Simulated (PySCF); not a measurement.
Two species compared at the same levels of theory.

First species: C4H9ClOSi2.
Z-matrix (Å and degrees, GFN2-xTB geometry), rows numbered from 1:
```
C 
C   1  1.3215
Si  2  1.9044  1  137.34
O   3  1.6654  2   85.90  1  -179.40
Si  4  1.6656  3  102.32  2     0.74
Cl  5  2.0093  2  115.34  1    70.62
C   5  1.8919  2  120.57  1   -67.15
C   7  1.5243  5  112.27  2    84.02
H   1  1.0807  2  122.44  3   178.61
H   1  1.0804  2  121.84  3    -1.20
H   3  1.4530  2  115.83  1   -70.49
H   3  1.4532  2  116.79  1    72.53
H   7  1.0912  5  109.24  2  -154.75
H   7  1.0902  5  109.90  2   -38.03
H   8  1.0871  7  110.46  5    58.17
H   8  1.0882  7  110.82  5   178.34
H   8  1.0871  7  110.63  5   -61.48
```

Second species: C₅H₉NSi.
Numbering: `[N:1]#[C:2][SiH:3]1[CH2:4][CH2:5][CH2:6][CH2:7]1` (hydrogens: H8 on Si3; H9, H10 on C4; H11, H12 on C5; H13, H14 on C6; H15, H16 on C7)

Levels: wB97X-D/def2-SVPD for HOMO energy, LUMO energy, HOMO–LUMO gap and static isotropic polarisability; TDDFT wB97X-D/def2-SVPD for lowest singlet excitation; TDA wB97X-D/def2-SVPD for lowest triplet excitation (Tamm–Dancoff). Geometries: GFN2-xTB. Each species is one conformer at its optimised geometry, gas phase, non-relativistic unless stated; the electronic structure was computed with PySCF and density fitting.

Dipoles, sizes and rotational constants follow the conformer. The torsions of the flexible species, by atom-mapped SMILES:
- `[CH2:1]=[C:2]1[SiH2:3][O:4][Si@@:5]1([Cl:6])[CH2:7][CH3:8]`: O4–Si5–C7–C8 -177°

The conformers of `N#C[SiH]1CCCC1` aren't listed.

```json
{"property": "HOMO energy", "column X": "-10.42 eV", "column Y": "-9.41 eV"}
{"property": "LUMO energy", "column X": "1.32 eV", "column Y": "0.71 eV"}
{"property": "HOMO–LUMO gap", "column X": "11.74 eV", "column Y": "10.12 eV"}
{"property": "lowest singlet excitation", "column X": "7.08 eV", "column Y": "5.06 eV"}
{"property": "lowest triplet excitation (Tamm–Dancoff)", "column X": "6.02 eV", "column Y": "4.18 eV"}
{"property": "static isotropic polarisability", "column X": "83.8 au", "column Y": "109.4 au"}
```

(1) Which column belongs to which species?

(2) How does each property change from the first species to the second?

Results:

(1) Column X is the second species and column Y the first. The first has 17 atoms and 86 electrons, the second 16 and 60.

(2) HOMO energy -1.01 eV; LUMO energy +0.61 eV; HOMO–LUMO gap +1.62 eV; lowest singlet excitation +2.02 eV; lowest triplet excitation (Tamm–Dancoff) +1.84 eV; static isotropic polarisability -25.6 au.

On the first: The vertical singlet–triplet gap S1 − T1 is 0.88 eV (TDDFT singlet less Tamm–Dancoff triplet; S1: HOMO→LUMO, weight 0.93; T1: HOMO−1→LUMO, weight 0.87). In wavenumbers S1 is 40800 cm⁻¹ (1 eV = 8065.54 cm⁻¹).

On the second: The principal polarisabilities are 74.8, 77.2 and 99.3 au; their mean is the isotropic value. No computed singlet falls in the visible range (750 to 380 nm, 1.65 to 3.26 eV); S1 lies 3.82 eV above its blue end.

Of two timed runs behind this (TDDFT wB97X-D/def2-SVPD; inputs of 16 to 17 atoms), the shorter needed 96 s of wall time and the longer 2.9 min, on one thread of Intel Xeon at 2.5 GHz. The hosts were shared with other jobs, which can slow a run.
